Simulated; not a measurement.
Reactions of CH6AlNSi, SMILES `C=[N][AlH][SiH3]`.

Computed with an electronic-structure code on PBE0-D4/def2-TZVP structures; ΔE is electronic, products minus reactants. CCSD(T)/CBS is the MP2 limit (def2-TZVPP, def2-QZVPP) plus CCSD(T) − MP2 in def2-TZVPP, frozen cores. This one scheme is used for every species. Double bonds are as drawn, so ΔE can hold a change between cis and trans. Elements past krypton have def2 core potentials. For Br, Te outer-core shells are correlated without core-valence functions, which leaves a few kJ/mol of doubt a bond. Scalar relativity is left out up to krypton. Each species was taken in one conformer, which may not be the lowest.

Task: Order these by ΔE at CCSD(T)/CBS, lowest first. (An estimate is asked.)
A. `C=[N][AlH][SiH3]` + HBr → `[SiH3][AlH][Br]` + `C=N`
B. `C=[N][AlH][SiH3]` + `[SiH3]/C=C/Cl` → `[AlH2][SiH3]` + `C=N/C([SiH3])=C\Cl`
C. `C=[N][AlH][SiH3]` + `O[SiH](S)S` → `C=[N][AlH][SH]` + `O[SiH]([SiH3])S`
D. `C=[N][AlH][SiH3]` + `N=C(N)O` → `N=C(N)O[SiH3]` + `C=[N][AlH2]`
E. `C=[N][AlH][SiH3]` + `[CH3][AlH][TeH]` → `C=[N][AlH2]` + `[SiH3][CH2][AlH][TeH]`
F. `C=[N][AlH][SiH3]` + `C#CBO` → `[OH][AlH][SiH3]` + `C#CBN=C`
G. `C=[N][AlH][SiH3]` + `F/C(Br)=C\[SiH3]` → `[SiH3][AlH][Br]` + `C=N/C(F)=C/[SiH3]`

Result: G (-1.39 eV), A (-0.93 eV), D (-0.74 eV), C (-0.36 eV), F (-0.25 eV), E (-0.03 eV), B (+1.32 eV).

Largest T1 diagnostic: 0.016, for `C#CBN=C`.

Wall-clock times of runs on species here (2 to 12 atoms): PBE0-D4/def2-TZVPP single point (20 runs), 0.5 to 4.7 s each; PBE0-D4/def2-TZVP vibrational analysis (17 runs), 3.5 s to 3.9 min each. They ran on 2 to 4 threads of various AMD EPYC, Arm Neoverse and Intel Xeon processors (where recorded). Some hosts were shared with other jobs. The program was a development build.
